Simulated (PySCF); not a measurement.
C4H4Cl2. Atoms are numbered in the order given.

```xyz
10

Cl    -1.8672     0.0000    -0.9726
C     -0.6722     0.0000     0.2566
C      0.6722     0.0000     0.2566
Cl     1.8672     0.0000    -0.9726
C      0.7859     0.0000     1.7655
C     -0.7859     0.0000     1.7655
H      1.2475    -0.9002     2.2011
H      1.2475     0.9002     2.2011
H     -1.2475     0.9002     2.2011
H     -1.2475    -0.9002     2.2011
```

Coordinates come from a B3LYP-D3(BJ)/def2-SVP optimisation.

Level of theory: PBE/def2-TZVP (PySCF).

ESP charges are fitted to the potential on shells at 1.4 to 2.0 van der Waals radii. Atomic charges (e):

```
atom  Löwdin  Mulliken  meta-Löwdin  ESP fit    IAO
----  ------  --------  -----------  -------  -----
Cl1     0.42     -0.07        -0.01    -0.07   0.02
C2     -0.49     -0.02        -0.04     0.03  -0.06
C3     -0.49     -0.02        -0.04     0.03  -0.06
Cl4     0.42     -0.07        -0.01    -0.07   0.02
C5     -0.20     -0.12        -0.20    -0.19  -0.26
C6     -0.20     -0.12        -0.20    -0.19  -0.26
H7      0.14      0.11         0.12     0.11   0.15
H8      0.14      0.11         0.12     0.11   0.15
H9      0.14      0.11         0.12     0.11   0.15
H10     0.14      0.11         0.12     0.11   0.15
```

Computed Mayer and Wiberg (Löwdin basis) orders of the bonds:
| bond | Mayer | Wiberg |
|---|---|---|
| Cl1–C2 | 1.18 | 1.80 |
| C2–C3 | 1.60 | 1.83 |
| C3–Cl4 | 1.18 | 1.80 |
| C3–C5 | 1.05 | 1.18 |
| C2–C6 | 1.05 | 1.18 |
| C5–C6 | 1.08 | 1.11 |
| C5–H7 | 0.91 | 0.86 |
| C5–H8 | 0.91 | 0.86 |
| C6–H9 | 0.91 | 0.86 |
| C6–H10 | 0.91 | 0.86 |
